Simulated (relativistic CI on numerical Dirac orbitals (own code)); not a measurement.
**Inner-shell lines of Xe³⁷⁺**

Calculated at this level of theory: Dirac-Coulomb-Breit CI, orbitals from a KLI potential per configuration, a model potential for QED, valence Slater integrals scaled by 0.9 (own radial code, finite nucleus).

CI space (outside the closed core 1s2 2s2): 2p⁶3s²3p⁵, 2p⁵3s²3p⁵3d, 2p⁵3s²3p⁵4s, 2p⁵3s²3p⁵4d, 2p⁵3s3p⁶4d, 2p⁵3s3p⁶4s, 2p⁶3s3p⁶. Levels of other configurations are missing.

The table holds the strongest lines. The upper levels have an inner-shell vacancy. Auger decay, open to those above the ionisation limit, is not computed, and radiative decays to configurations outside the model are missing too. Absolute energies can be off by a few tenths of a per cent, and at this charge the scaling can make term splittings too narrow, so close lines can change order. LS names give the leading component, which can be well under half, for lower levels too. Brackets number the levels in order of energy.

| λ (Å) | Upper | Lower | A (s⁻¹) | gA (s⁻¹) |
| --- | --- | --- | --- | --- |
| 2.83399 | 2p⁵3s²3p⁵3d ²P1/2 [24] | 2p⁶3s²3p⁵ ²P°3/2 [1] | 1.10e+14 | 2.19e+14 |
| 2.83266 | 2p⁵3s²3p⁵3d ²D5/2 [25] | 2p⁶3s²3p⁵ ²P°3/2 [1] | 2.94e+14 | 1.77e+15 |
| 2.82707 | 2p⁵3s²3p⁵3d ⁴P1/2 [26] | 2p⁶3s²3p⁵ ²P°3/2 [1] | 3.98e+14 | 7.96e+14 |
| 2.82701 | 2p⁵3s²3p⁵3d ²P3/2 [27] | 2p⁶3s²3p⁵ ²P°3/2 [1] | 3.14e+14 | 1.26e+15 |
| 2.82613 | 2p⁵3s²3p⁵3d ²P1/2 [44] | 2p⁶3s²3p⁵ ²P°1/2 [2] | 5.63e+14 | 1.13e+15 |
| 2.82561 | 2p⁵3s²3p⁵3d ²D3/2 [45] | 2p⁶3s²3p⁵ ²P°1/2 [2] | 5.68e+14 | 2.27e+15 |
| 2.82495 | 2p⁵3s²3p⁵3d ²P3/2 [29] | 2p⁶3s²3p⁵ ²P°3/2 [1] | 2.51e+14 | 1.01e+15 |
| 2.82316 | 2p⁵3s²3p⁵3d ²D5/2 [30] | 2p⁶3s²3p⁵ ²P°3/2 [1] | 2.73e+14 | 1.64e+15 |
| 2.78959 | 2p⁵3s²3p⁵3d ²S1/2 [39] | 2p⁶3s²3p⁵ ²P°3/2 [1] | 6.14e+13 | 1.23e+14 |
| 2.65014 | 2p⁵3s²3p⁵3d ⁴P1/2 [50] | 2p⁶3s²3p⁵ ²P°3/2 [1] | 3.44e+14 | 6.87e+14 |
| 2.64697 | 2p⁵3s²3p⁵3d ²D3/2 [65] | 2p⁶3s²3p⁵ ²P°1/2 [2] | 3.39e+14 | 1.35e+15 |
| 2.64656 | 2p⁵3s²3p⁵3d ²P3/2 [52] | 2p⁶3s²3p⁵ ²P°3/2 [1] | 2.50e+14 | 9.98e+14 |
| 2.6462 | 2p⁵3s²3p⁵3d ²D5/2 [53] | 2p⁶3s²3p⁵ ²P°3/2 [1] | 3.60e+14 | 2.16e+15 |
| 2.64389 | 2p⁵3s²3p⁵3d ²D3/2 [55] | 2p⁶3s²3p⁵ ²P°3/2 [1] | 1.05e+14 | 4.22e+14 |
| 2.6371 | 2p⁵3s²3p⁵3d ²P1/2 [66] | 2p⁶3s²3p⁵ ²P°1/2 [2] | 3.32e+14 | 6.65e+14 |
| 2.24606 | 2p⁵3s²3p⁵4d ²D5/2 [93] | 2p⁶3s²3p⁵ ²P°3/2 [1] | 7.23e+13 | 4.34e+14 |
| 2.24526 | 2p⁵3s²3p⁵4d ²S1/2 [94] | 2p⁶3s²3p⁵ ²P°3/2 [1] | 1.28e+14 | 2.57e+14 |
| 2.24515 | 2p⁵3s²3p⁵4d ²P3/2 [95] | 2p⁶3s²3p⁵ ²P°3/2 [1] | 9.04e+13 | 3.61e+14 |
| 2.24282 | 2p⁵3s3p⁶4d ²P°1/2 [143] | 2p⁶3s3p⁶ ²S1/2 [3] | 1.91e+14 | 3.82e+14 |
| 2.24186 | 2p⁵3s3p⁶4d ²P°3/2 [144] | 2p⁶3s3p⁶ ²S1/2 [3] | 1.82e+14 | 7.27e+14 |
| 2.24034 | 2p⁵3s²3p⁵4d ²P1/2 [102] | 2p⁶3s²3p⁵ ²P°3/2 [1] | 6.28e+13 | 1.26e+14 |
| 2.24005 | 2p⁵3s²3p⁵4d ²D3/2 [124] | 2p⁶3s²3p⁵ ²P°1/2 [2] | 2.10e+14 | 8.41e+14 |
| 2.24001 | 2p⁵3s²3p⁵4d ²P1/2 [125] | 2p⁶3s²3p⁵ ²P°1/2 [2] | 2.16e+14 | 4.32e+14 |
| 2.23956 | 2p⁵3s²3p⁵4d ²D3/2 [103] | 2p⁶3s²3p⁵ ²P°3/2 [1] | 6.76e+13 | 2.71e+14 |
| 2.23905 | 2p⁵3s²3p⁵4d ²D5/2 [104] | 2p⁶3s²3p⁵ ²P°3/2 [1] | 1.02e+14 | 6.12e+14 |
| 2.23755 | 2p⁵3s²3p⁵4d ²D3/2 [105] | 2p⁶3s²3p⁵ ²P°3/2 [1] | 5.03e+13 | 2.01e+14 |
| 2.23502 | 2p⁵3s²3p⁵4d ²D5/2 [106] | 2p⁶3s²3p⁵ ²P°3/2 [1] | 2.97e+13 | 1.78e+14 |
| 2.12248 | 2p⁵3s²3p⁵4d ²D3/2 [167] | 2p⁶3s²3p⁵ ²P°1/2 [2] | 6.84e+13 | 2.74e+14 |
| 2.12153 | 2p⁵3s²3p⁵4d ²P1/2 [168] | 2p⁶3s²3p⁵ ²P°1/2 [2] | 1.23e+14 | 2.45e+14 |
| 2.12042 | 2p⁵3s3p⁶4d ²P°3/2 [176] | 2p⁶3s3p⁶ ²S1/2 [3] | 1.04e+14 | 4.17e+14 |
| 2.12036 | 2p⁵3s3p⁶4d ⁴D°1/2 [177] | 2p⁶3s3p⁶ ²S1/2 [3] | 1.13e+14 | 2.26e+14 |
| 2.11979 | 2p⁵3s²3p⁵4d ⁴P1/2 [152] | 2p⁶3s²3p⁵ ²P°3/2 [1] | 1.07e+14 | 2.13e+14 |
| 2.11908 | 2p⁵3s²3p⁵4d ²D5/2 [154] | 2p⁶3s²3p⁵ ²P°3/2 [1] | 9.86e+13 | 5.92e+14 |
| 2.11887 | 2p⁵3s²3p⁵4d ²P3/2 [155] | 2p⁶3s²3p⁵ ²P°3/2 [1] | 9.26e+13 | 3.70e+14 |
| 2.11413 | 2p⁵3s²3p⁵4d ²D3/2 [172] | 2p⁶3s²3p⁵ ²P°1/2 [2] | 5.23e+13 | 2.09e+14 |

The calculation behind this needed 0.26 s on one thread (processor not recorded).
